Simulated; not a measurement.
Harmonic frequencies (cm⁻¹) at PBE0-D4/def2-TZVP from the program: 50, 120, 129, 188, 235, 493, 511, 677, 697, 703, 724, 729, 751, 906, 952, 970, 984, 1012, 1017, 1195, 1347, 1413, 1428, 1467, 1474, 2243, 3064, 3132, 3138, 3156, 3161, 3208, 3224.

Each molecule was computed in one conformer, which needn't be the lowest.

Q: Which molecule is it?
A. `C[SiH2]C(C)=S`
B. `C=CS[SiH2]C`
C. `C[SiH2]CC=S`
D. `CS[SiH]1CC1`

A: D.

Wall times of runs on species here: PBE0-D4/def2-TZVP vibrational analysis (4 runs), 3.1 to 3.4 min each. They ran on 4 threads of Arm Neoverse V2 (where recorded). Some shared hosts; development build.
